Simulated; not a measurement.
Removal energies from the curium ion Cm7+, [Rn] 5f(5/2: 3, 7/2: 0), by Delta-SCF beside the eigenvalue of the level emptied. Calculated with a radial shooting solver on a logarithmic mesh with Libxc functionals: Dirac Kohn-Sham, PBE, spin-unpolarised, spherical densities, finite nucleus; Fermi nuclear charge, rms radius of each element as measured or else 0.836 A^(1/3) + 0.57 fm. Sub-shells are occupied by j as written (lower j first in brackets).

| removed from | final configuration | Delta-SCF (eV) | -eigenvalue (eV) |
|---|---|---|---|
| 5f5/2 | [Rn] 5f(5/2: 2, 7/2: 0) | 109.75 | 99.908 |
| 6p3/2 | [Hg] 5f(5/2: 3, 7/2: 0) 6p(1/2: 2, 3/2: 3) | 111.89 | 104.67 |
| 6p1/2 | [Hg] 5f(5/2: 3, 7/2: 0) 6p(1/2: 1, 3/2: 4) | 128.67 | 120.73 |
| 6s1/2 | [Xe] 4f14 5d10 5f(5/2: 3, 7/2: 0) 6s1 6p6 | 152.27 | 143.86 |

Timing: 5 timed runs behind this took 0.16 to 0.18 s of wall time each (median 0.16 s), on one thread (processor not recorded).
